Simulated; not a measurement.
Program: an electronic-structure code.

Input:

```yaml
crystal:
  periodic: [false, false, false]
  atoms:
    - { symbol: Si, position_ang: [-0.2586, -0.0866, 0.6351] }
    - { symbol: F, position_ang: [1.4278, -1.0746, 0.1773] }
    - { symbol: O, position_ang: [-0.8958, -1.5499, 0.8698] }
    - { symbol: O, position_ang: [-1.6495, 0.7635, 0.6798] }
    - { symbol: O, position_ang: [0.6845, 0.7714, 1.6408] }
    - { symbol: H, position_ang: [0.9747, -0.4694, -0.7622] }
    - { symbol: C, position_ang: [0.091, 0.3445, -1.4683] }
    - { symbol: H, position_ang: [-0.3338, -2.3214, 0.8707] }
    - { symbol: H, position_ang: [-1.6344, 1.655, 1.0184] }
    - { symbol: H, position_ang: [1.5647, 0.4577, 1.8348] }
    - { symbol: H, position_ang: [0.206, 1.422, -1.4376] }
    - { symbol: H, position_ang: [0.7398, -0.0131, -2.2768] }
    - { symbol: H, position_ang: [-0.9164, 0.1007, -1.7818] }
magnetization:
  spin_polarized: true
basis:
  gaussian: { orbitals: STO-3G }
hamiltonian:
  xc: b3lyp
  dispersion: d4
md:
  timestep: 0.5
  n_steps: 25
  ensemble: nve
  temperature: 100.0
  initial_velocities: maxwell_boltzmann
  seed: 910177
  friction: 0.01
```

Command:

```bash
$ dft run input.yaml --threads 1 --pin off --max-ram 2048MiB --backend cpu --events-out ev --progress --plain --runs-dir out
```

Question: What does the program answer?

Answer: The program refused the input.

```
Error: invalid value for `md.friction`: only applies to ensemble: nvt_langevin or npt_langevin — drop it or switch ensemble
```

The B3LYP-D4/STO-3G dynamics run behind this (13 atoms in its input) lasted 0.03 s of wall time on one thread of Arm Neoverse V1. The host was shared, so the time is rough. The program was a development build.
